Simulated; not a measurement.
The numbers below are computed, except where a source is named.
All-electron atom: the protactinium ion Pa8+ in [Xe] 4f14 5d(3/2: 4, 5/2: 5) 6s2 6p(1/2: 2, 3/2: 2) (not the ground configuration).

Code: a radial shooting solver on a logarithmic mesh with Libxc functionals. Model: Dirac Kohn-Sham, PBE, spin-unpolarised, spherical densities, finite nucleus; Fermi nuclear charge, rms radius 5.6995 fm.

Energy parts (eV):
| part | energy |
|---|---|
| total | -742043.95 |
| kinetic | 902481.31 |
| electron-nucleus | -1900024.37 |
| Hartree | 268144.48 |
| exchange-correlation | -12645.36 |

Orbitals (lengths in bohr, moments of r in powers of bohr; <r^-3> diverges for s and p1/2; r(max) is where P^2 peaks):
1s1/2: occ. 2; eigenvalue (eV) -112742.0; r(max) 0.008290; <1/r> 120.1; <r^4> 2.080e-07; small-component weight 1.24e-01
2s1/2: occ. 2; eigenvalue (eV) -21062.61; r(max) 0.04938; <1/r> 30.30; <r^4> 0.00002838; small-component weight 2.92e-02
2p1/2: occ. 2; eigenvalue (eV) -20326.18; r(max) 0.03532; <1/r> 30.28; <r^4> 0.00001626; small-component weight 2.93e-02
2p3/2: occ. 4; eigenvalue (eV) -16701.31; <r^-3> 33950; r(max) 0.04413; <1/r> 22.50; <r^4> 0.00003017; small-component weight 2.49e-02
3s1/2: occ. 2; eigenvalue (eV) -5381.234; r(max) 0.1393; <1/r> 11.04; <r^4> 0.001010; small-component weight 1.00e-02
3p1/2: occ. 2; eigenvalue (eV) -5042.194; r(max) 0.1290; <1/r> 10.96; <r^4> 0.0008570; small-component weight 9.97e-03
3p3/2: occ. 4; eigenvalue (eV) -4209.421; <r^-3> 8383; r(max) 0.1465; <1/r> 8.903; <r^4> 0.001345; small-component weight 8.67e-03
3d3/2: occ. 4; eigenvalue (eV) -3663.127; <r^-3> 1490; r(max) 0.1128; <1/r> 8.806; <r^4> 0.0008543; small-component weight 8.56e-03
3d5/2: occ. 6; eigenvalue (eV) -3493.131; <r^-3> 1154; r(max) 0.1174; <1/r> 8.387; <r^4> 0.0009726; small-component weight 8.23e-03
4s1/2: occ. 2; eigenvalue (eV) -1444.304; r(max) 0.3102; <1/r> 4.732; <r^4> 0.02062; small-component weight 3.61e-03
4p1/2: occ. 2; eigenvalue (eV) -1291.218; r(max) 0.3062; <1/r> 4.625; <r^4> 0.02104; small-component weight 3.52e-03
4p3/2: occ. 4; eigenvalue (eV) -1075.165; <r^-3> 2198; r(max) 0.3403; <1/r> 3.919; <r^4> 0.03174; small-component weight 3.01e-03
4d3/2: occ. 4; eigenvalue (eV) -828.7620; <r^-3> 365.4; r(max) 0.3282; <1/r> 3.737; <r^4> 0.03357; small-component weight 2.81e-03
4d5/2: occ. 6; eigenvalue (eV) -788.8678; <r^-3> 275.5; r(max) 0.3381; <1/r> 3.590; <r^4> 0.03765; small-component weight 2.68e-03
4f5/2: occ. 6; eigenvalue (eV) -465.4396; <r^-3> 67.45; r(max) 0.2885; <1/r> 3.320; <r^4> 0.04099; small-component weight 2.34e-03
4f7/2: occ. 8; eigenvalue (eV) -455.1372; <r^-3> 63.22; r(max) 0.2928; <1/r> 3.264; <r^4> 0.04333; small-component weight 2.29e-03
5s1/2: occ. 2; eigenvalue (eV) -402.5797; r(max) 0.6462; <1/r> 2.101; <r^4> 0.3714; small-component weight 1.16e-03
5p1/2: occ. 2; eigenvalue (eV) -343.2226; r(max) 0.6651; <1/r> 1.993; <r^4> 0.4447; small-component weight 1.07e-03
5p3/2: occ. 4; eigenvalue (eV) -291.8876; <r^-3> 523.0; r(max) 0.7353; <1/r> 1.738; <r^4> 0.6644; small-component weight 9.05e-04
5d3/2: occ. 4; eigenvalue (eV) -203.6491; <r^-3> 73.18; r(max) 0.7941; <1/r> 1.531; <r^4> 1.074; small-component weight 7.30e-04
5d5/2: occ. 5; eigenvalue (eV) -195.7702; <r^-3> 54.80; r(max) 0.8165; <1/r> 1.479; <r^4> 1.201; small-component weight 6.95e-04
6s1/2: occ. 2; eigenvalue (eV) -140.2705; r(max) 1.326; <1/r> 0.9687; <r^4> 6.264; small-component weight 3.46e-04
6p1/2: occ. 2; eigenvalue (eV) -120.3984; r(max) 1.417; <1/r> 0.8936; <r^4> 8.473; small-component weight 3.03e-04
6p3/2: occ. 2; eigenvalue (eV) -108.3615; <r^-3> 124.4; r(max) 1.557; <1/r> 0.8022; <r^4> 12.02; small-component weight 2.61e-04

The highest occupied level is 6p3/2 at -108.36 eV. The electron density at the nucleus is 5.724e+06 e/bohr^3. The density falls to 0.001 e/bohr^3 at r = 2.99 bohr.

Time and hardware: the run behind this took 0.19 s on one thread (processor not recorded).
